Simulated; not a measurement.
Reactions of ClF2ISn (`[F][Sn]([F])([Cl])[I]`).

Calculated with an electronic-structure code (gas phase, PBE0-D4/def2-TZVP geometries, no zero-point term in ΔE). CCSD(T)/CBS is the MP2 limit (def2-TZVPP, def2-QZVPP) plus CCSD(T) − MP2 in def2-TZVPP, frozen cores. This one scheme is used for every species, atoms too. DFT in def2-TZVPP. No spin–orbit coupling; open shells (•) take unrestricted orbitals. Spin–orbit coupling would lower the free atoms: a little for Cl, F; strongly for I, Sn. Elements past krypton have def2 core potentials. Bonds to Ge, I, Mg, Sn are less sure, by a few kJ/mol each and by 10 to 20 or more in all where they break to atoms, as the def2 sets lack core-valence functions. Scalar relativity is left out up to krypton.

| reaction | PBE0-D4 (kcal/mol) | MP2/CBS(def2) (kcal/mol) | HF/CBS(def2) (kcal/mol) | ωB97M-V (kcal/mol) |
| --- | --- | --- | --- | --- |
| `[F][Sn]([F])([Cl])[I]` + HI → `[F][Sn]([F])([I])[I]` + HCl | -7.1 | -9.3 | -4.8 | -5.8 |
| `[F][Sn]([F])([Cl])[I]` → `FI` + `[F][Sn][Cl]` | 61.9 | 67.6 | 64.1 | 60.0 |
| `[F][Sn]([F])([Cl])[I]` + H–F → `[F][Sn]([F])([F])[I]` + HCl | 10.2 | 11.1 | 8.0 | 8.6 |
| `[F][Sn]([F])([Cl])[I]` + H–F → `[F][Sn]([F])([F])[Cl]` + HI | 18.2 | 21.0 | 13.6 | 15.4 |
| `[F][Sn]([F])([Cl])[I]` → Cl• + 2 F• + I• + Sn• | 339.2 | 373.5 | 226.5 | 340.4 |
| `[F][Sn]([F])([Cl])[I]` + `[CH3][GeH]([Cl])[Cl]` → `[F][Sn]([F])([Cl])[Cl]` + `[CH3][GeH]([Cl])[I]` | 5.0 | 5.3 | 4.9 | 4.9 |
| `[F][Sn]([F])([Cl])[I]` + `[F][Mg][F]` → `[F][Sn]([F])([F])[I]` + `[F][Mg][Cl]` | 3.8 | 5.5 | 0.7 | 3.3 |
| `[F][Sn]([F])([Cl])[I]` + SiH₄ → `[F][Sn]([F])([SiH3])[Cl]` + HI | 11.6 | 15.9 | 16.4 | 12.4 |
| `[F][Sn]([F])([Cl])[I]` + `FC1=CB1` → `[F][SnH]([F])[I]` + `FC1=C(Cl)B1` | 30.9 | 34.7 | 36.7 | 32.8 |
| `[F][Sn]([F])([Cl])[I]` + `FCI` → `[F][Sn]([F])([I])[I]` + `FCCl` | -6.1 | -6.3 | -5.6 | -5.2 |

Task: Give the CCSD(T)/CBS values in the same order. (An estimate is asked.)

Result: the program gave: -7.6, 63.9, 9.7, 18.1, 353.1, 5.1, 4.1, 14.0, 34.0, -5.4 kcal/mol.

Largest T1 diagnostic: 0.016, for `[F][Sn][Cl]`.

Wall-clock times of runs on species here (2 to 8 atoms): PBE0-D4/def2-TZVPP single point (21 runs), 0.15 to 9.6 s each on 2 to 4 threads; wB97M-V/def2-TZVPP single point (21 runs), 0.55 to 17 s each on 2 to 4 threads; PBE0-D4/def2-TZVP relaxation (20 runs), 0.65 to 30 s each on 2 to 4 threads, plus one NVIDIA H100 GPU for one of the runs; PBE0-D4/def2-TZVP vibrational analysis (21 runs), 1.2 s to 2.5 min each on 2 to 4 threads, plus one NVIDIA H100 GPU for one of the runs. They ran on various AMD EPYC, Arm Neoverse and Intel Xeon processors (where recorded). Some hosts and some GPUs were shared, so the times are rough. The program was a development build.
